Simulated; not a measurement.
# Which method gave which barrier?

Saddle point of C₂H₉NSi, singlet (C₂H₉NSi (C[SiH](C)N) → C₂H₆Si (C[Si]C) + NH₃ (still joined by a long Si–N bond); bonds formed: N2–H3; bonds broken: Si1–H3; bonds weakened to dative contacts: Si1–N2), PBE0-D4/def2-TZVP structure:

Si1  (0.259, -0.547, -0.445)
N2  (1.598, 0.659, 0.174)
H3  (1.815, -0.199, -0.833)
C4  (-0.578, -1.267, 1.083)
C5  (-0.943, 0.699, -1.187)
H6  (1.504, 1.669, 0.133)
H7  (2.212, 0.366, 0.922)
H8  (-0.945, -0.459, 1.726)
H9  (-1.432, -1.887, 0.793)
H10  (0.102, -1.895, 1.662)
H11  (-1.297, 1.403, -0.424)
H12  (-0.480, 1.267, -1.998)
H13  (-1.816, 0.191, -1.604)
(Å)

Computed with an electronic-structure code (basis: def2-TZVPP, with def2-QZVPP for the basis limit); correlated methods freeze the cores. B3LYP uses VWN-RPA correlation. Extrapolation: Hartree–Fock as exp(−7.88 √X), correlation as X^−2.97. Four methods, as single points on the PBE0-D4 structures, gave these electronic barriers from the start structure: 290.8, 313.7, 347.2, 396.6 kJ/mol.

**Question.** The methods were, in alphabetical order, B3LYP-D4, BHLYP-D4, BLYP-D4, HF. Which gave which? (Judge from chemistry; the calculation decides.)

**Answer.** By the calculation: BLYP-D4 290.8; B3LYP-D4 313.7; BHLYP-D4 347.2; HF 396.6 kJ/mol. For comparison, CCSD(T) at an estimated basis limit (MP2 extrapolated from triple and quadruple zeta, plus CCSD(T) − MP2 in triple zeta) gives 324.0 kJ/mol.

No T1 diagnostic of these runs exceeds 0.012. The restricted Hartree–Fock reference is unstable towards an unrestricted one at one or more of these structures.

Losses and insertions of silylenes and their heavier kin drive the gas-phase chemistry of silicon and germanium vapour deposition.

For scale, one of the runs: CCSD(T)/def2-TZVPP, 261 basis functions (an equivalent command: `dft run in.yaml --threads 4`). The run took 65 s on 4 CPU threads (shared host), with 6.2 GiB of host memory at its peak.
